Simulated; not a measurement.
A geometry optimisation was started from the structure below. Ge2H6O2 (intended: SMILES [OH][GeH2][O][GeH3]), bond O1-Ge2 stretched by 0.5 A.

```xyz
10

O      3.0217    -0.8319    -0.3195
Ge     0.7354    -0.8644    -0.1980
O      0.1824     0.8089     0.0503
Ge    -1.5763     0.9151     0.2599
H      3.3925     0.0901    -0.2883
H      0.2286    -1.4560    -1.5420
H      0.3507    -1.7288     1.0066
H     -2.3582     0.2861    -0.9195
H     -1.9299     2.4404     0.3174
H     -2.0468     0.3404     1.6331
```
Charge 0, spin multiplicity 1.

The numbers are results of PBE0/def2-TZVP, restricted, not measurements.

After 36 energy evaluations the energy has fallen by 44.3 kcal/mol and the intended bonds are there. Against the start: Newly counted as bonds: O1–Ge2 (2.29 → 1.78 Å). The end point (C1): minimum.

Final geometry:
```xyz
10

O      2.1003    -0.0878     0.4101
Ge     0.8571    -1.1122    -0.3395
O     -0.5289    -0.1192    -0.7956
Ge    -1.4932     0.9463     0.2531
H      2.5063     0.5213    -0.2108
H      1.3606    -1.7316    -1.6513
H      0.4798    -2.1068     0.7651
H     -2.8829     1.0189    -0.3945
H     -0.8320     2.3341     0.2971
H     -1.5672     0.3369     1.6662
```

Bonds are judged by distance (1.2 times the sum of covalent radii, 1.32 for bridging hydrogen, 1.5 where pieces are held stiffly; atoms across a flat four-ring of two O, N, S or halogen bridges, and doubly bridged s-block atoms, are not joined).
